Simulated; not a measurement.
Worked example: CHBrF2 + CH7Si2 → CHBrF + CH7FSi2

Species: CHBrF2 (bromodifluoromethane) `FC(F)Br`, singlet; CH7Si2 `[SiH2]C[SiH3]`, doublet; CHBrF `F[CH]Br`, doublet; CH7FSi2 `F[SiH2]C[SiH3]`, singlet. A radical takes F: the energy is the difference in strength between the C–F bond broken and the Si–F bond made.

Shapes, held fixed at every level: PBE0-D4/def2-TZVP. Flexible molecules stand in one conformer, not always the lowest. Programs: an electronic-structure code. Electronic energies: no zero-point or thermal term.

At CCSD(T)/def2-TZVPP; 1 Eh = 2625.50 kJ/mol:

```
species   energy (Eh)
 CHBrF2  -2810.816010
 CH7Si2   -620.292306
  CHBrF  -2711.003960
CH7FSi2   -720.160953
```

Problem. Work out ΔE of the reaction at this level.

Solution. 
1. Products less reactants: (-2711.003960) + (-720.160953) − [(-2810.816010) + (-620.292306)] = -0.056597 Eh = -148.6 kJ/mol.

Other levels give -155.2 (B2PLYP/def2-TZVPP) to -129.6 kJ/mol (PBE-D4/def2-TZVPP). No measured value is set beside it here. Open shells run unrestricted unless RO is named. Relativity is left out for Br unless named. Correlated rows may include outer-core shells of Br, which these sets cover unevenly.

Timing: 27 timed runs behind this (inputs of 4 to 11 atoms) took 1.1 to 80 s of wall time each (median 2.5 s), on 2 to 4 threads of various Arm Neoverse and Intel Xeon processors (where recorded). Some hosts were shared with other jobs. The program was a development build.
